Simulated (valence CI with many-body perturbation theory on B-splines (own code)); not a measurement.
## Which ion has this spectrum?

A relativistic CI+MBPT calculation for an atom or ion with 13 electrons gives these levels (× 10³ cm⁻¹):

```tsv
J	Parity	E	g
1/2	odd	0.00	0.62
1/2	even	2453.7	1.99
3/2	odd	17010	1.30
3/2	even	19038	1.57
5/2	even	19279	1.30
3/2	even	19452	0.96
1/2	even	19663	1.30
3/2	even	20066	0.84
3/2	odd	21664	0.58
5/2	odd	21924	0.99
3/2	odd	21957	1.16
1/2	odd	22303	0.41
3/2	odd	22497	1.25
5/2	even	23152	1.17
```

The energies are calculated, and their last digits are not significant.

Which is it?
A. Lr90+
B. Hs95+
C. Db92+
D. No89+

C. Db92+, ground level (3s^2 3p1/2) J=1/2.

The run behind this needed 76 s on one thread of Arm Neoverse V2. The host was shared with other jobs.
